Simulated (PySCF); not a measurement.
**NMR parameters from quadrupole coupling constants**

Ethyldichloroborane, C₂H₅BCl₂.
Geometry (PBE0-D3(BJ)/def2-SVP, Å), atoms numbered from 1 in this order:
```xyz
10
C2H5BCl2 angstrom
C     -1.224    0.190    0.244
C      0.029   -0.531   -0.234
B      1.391    0.221   -0.094
Cl     1.490    1.875    0.479
Cl     2.893   -0.584   -0.527
H     -1.157    0.445    1.313
H     -1.377    1.133   -0.301
H     -2.123   -0.428    0.104
H     -0.055   -0.806   -1.303
H      0.151   -1.506    0.274
```

Computed at PBE0/pcSseg-1 (PySCF, non-relativistic):

```
atom             environment  nucleus  spin I    Q (b)  CQ = χzz (MHz)      η
  B3  three-coordinate boron      11B     3/2  0.04059           3.601  0.762
 Cl4    chlorine bonded to B     35Cl     3/2  -0.0817         -40.754  0.690
 Cl5    chlorine bonded to B     35Cl     3/2  -0.0817         -41.817  0.594
```

Task: Recover the principal values of the field gradient from CQ = 234.96 MHz × Q × Vzz, η = (Vxx − Vyy)/Vzz and a zero trace.

Result: Vxx = −Vzz(1 − η)/2 and Vyy = −Vzz(1 + η)/2, in au:

```
atom  Vxx (au)  Vyy (au)  Vzz (au)  Vzz (10²¹ V/m²)
  B3    -0.045    -0.333     0.378             3.67
 Cl4    -0.329    -1.794     2.123            20.63
 Cl5    -0.442    -1.737     2.178            21.17
```

Task: At 16.45 T, set νQ = 3|CQ|/[2I(2I − 1)] beside the Larmor frequency (|g| × 7.62259 MHz/T × B; g(11B) = 1.79243, g(35Cl) = 0.54792), and give PQ = |CQ|√(1 + η²/3).

Result: 
```
atom  PQ (MHz)  νQ (MHz)  ν0 (MHz)  νQ/ν0
  B3     3.933     1.800    224.76  0.008
 Cl4     43.87     20.38     68.70  0.297
 Cl5     44.21     20.91     68.70  0.304
```

For B3: PQ = 3.601 × 1.0924, νQ = 3.601 × 0.5000, ν0 = 13.6630 MHz/T × 16.45 T.

For Cl5 νQ isn't small against ν0, so the high-field expansions of solid-state NMR fail there at this field.

Task: Second-order quadrupolar shift of the central transition's centre of gravity (half-integer spins, νQ < ν0/10) at 16.45 and 18.8 T.

Result: From −(3/40)(PQ/ν0)²[I(I + 1) − 3/4]/[I(2I − 1)]², which goes as 1/B² (ppm):

```csv
site,16.45 T,18.8 T
11B at B3,-7.66,-5.86
```

The couplings are those of the rigid, isolated species; surroundings and motion change them. With a basis this small, the couplings can be 20 % off.

The run behind these numbers computed NMR shieldings as well. On an x86-64 server with one thread, no GPU (shared host), this took 7.3 s wall.

One conformer stands for the species.
